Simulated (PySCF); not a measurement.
Geometries of 2 isomers of C4H2F3NO, from PySCF 2.14.0, PBE0-D3(BJ)/def2-SVP geometry optimisation, gas phase. One conformer each, no zero-point energy, no frequencies.

Problem. Which is lower in electronic energy at this level?
A.
```xyz
11
angstrom
N      3.748    0.103   -0.974
C      2.701   -0.253   -0.623
C      1.430   -0.705   -0.189
C      0.354    0.094   -0.175
F      0.383    1.335   -0.607
O     -0.820   -0.287    0.320
C     -1.990    0.301   -0.148
F     -2.943   -0.103    0.671
F     -2.245   -0.147   -1.378
H      1.312   -1.730    0.165
H     -1.926    1.400   -0.162
```
B.
```xyz
11
angstrom
N     -2.374    0.829   -1.206
C     -1.723    0.153   -0.531
C     -0.915   -0.699    0.328
C      0.410   -0.098    0.776
O      0.778   -0.112    1.911
C      1.315    0.496   -0.328
F      0.893    1.714   -0.650
F      1.259   -0.271   -1.420
F      2.565    0.566    0.084
H     -1.474   -0.962    1.239
H     -0.690   -1.632   -0.216
```

Solution. B. That is `N#CCC(=O)C(F)(F)F`, 11.8 kcal/mol below the other.

```json
{"SMILES": "N#CCC(=O)C(F)(F)F", "atoms numbered as above": "[N:1]#[C:2][CH2:3][C:4](=[O:5])[C:6]([F:7])([F:8])[F:9]", "E (Eh)": "-582.07048", "relative (kcal/mol)": "0.0", "relative (kJ/mol)": "0.0", "dipole (D)": "2.88"}
{"SMILES": "N#C/C=C(\\F)OC(F)F", "atoms numbered as above": "[N:1]#[C:2]/[CH:3]=[C:4](\\[F:5])[O:6][CH:7]([F:8])[F:9]", "E (Eh)": "-582.05163", "relative (kcal/mol)": "11.8", "relative (kJ/mol)": "49.5", "dipole (D)": "3.66"}
```

As drawn, the lower has a C=O bond, which the higher lacks; the higher has a C=C bond outside aromatic rings, which the lower lacks.

Of two timed runs behind this (PBE0-D3(BJ)/def2-SVP geometry optimisation; inputs of 11 atoms), the shorter took 65 s of wall time and the longer 2 min, on one thread of Arm Neoverse N1 (where recorded). Some hosts were shared, so the times are rough.
